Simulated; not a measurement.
Computed with an electronic-structure code on PBE0-D4/def2-TZVP structures; ΔE is electronic, products minus reactants. CCSD(T)/CBS adds triple-zeta CCSD(T) − MP2 to the extrapolated MP2 energy (def2 sets, frozen cores). DFT in def2-TZVPP. B3LYP here is the variant with VWN-RPA as its local correlation; programs differ in this. For Ga, Ge outer-core shells are correlated without core-valence functions, which leaves a few kJ/mol of doubt a bond. Scalar relativity is left out up to krypton. One conformer a species, not always the lowest. Close contacts that the SMILES don't draw, and that count in the energies: Ga···O 2.24 Å in `O[SiH]([GeH3])[CH2][GaH2]`; Ga···O 2.24 Å in `O[SiH2][CH2][GaH2]`.

Consider the cleavage of the Ge–Si bond: `O[SiH]([GeH3])[CH2][GaH2]` + `OC(O)O` → `OC(O)[O][GeH3]` + `O[SiH2][CH2][GaH2]`.

| level | ΔE (kJ/mol) | difference from CCSD(T)/CBS |
| --- | --- | --- |
| r2SCAN-D4 | -9.9 | 2.4 |
| B2PLYP | -19.7 | -7.4 |
| r2SCAN | -10.5 | 1.8 |
| PBE0 | -1.9 | 10.4 |
| B3LYP | -15.4 | -3.1 |
| CCSD/def2-TZVPP | -19.1 | -6.8 |
| CCSD(T)/def2-TZVPP | -17.7 | -5.4 |
| HF/def2-QZVPP | -38.5 | -26.2 |
| MP2/def2-QZVPP | -18.9 | -6.6 |
| CCSD/CBS(def2) | -13.7 | -1.4 |
| CCSD(T)/CBS | -12.3 | 0 |

Largest T1 diagnostic among the species: 0.013.

From PBE to PBE0 (25 % exact exchange), in def2-TZVPP and without D4, ΔE moves by −3.4 kJ/mol. In def2-TZVPP, CCSD(T) changes the Hartree–Fock value by +19.4 kJ/mol (the triples alone add +1.4 kJ/mol) and MP2 changes it by +15.6 kJ/mol.

CCSD(T)/CBS has its own doubt, a few kJ/mol and more with outer-core shells, so smaller differences from it don't rank the levels.

Wall-clock times of runs on species here (8 to 14 atoms): PBE0-D4/def2-TZVPP single point (4 runs), 1.9 to 5.5 s each on 2 to 4 threads, plus one NVIDIA H100 GPU for one of the runs; PBE0-D4/def2-TZVP vibrational analysis (3 runs), 61 s to 2.7 min each on 2 threads, plus one NVIDIA H100 GPU for 2 of the runs. They ran on various AMD EPYC and Arm Neoverse processors. The hosts and some GPUs were shared with other jobs. The program was a development build.
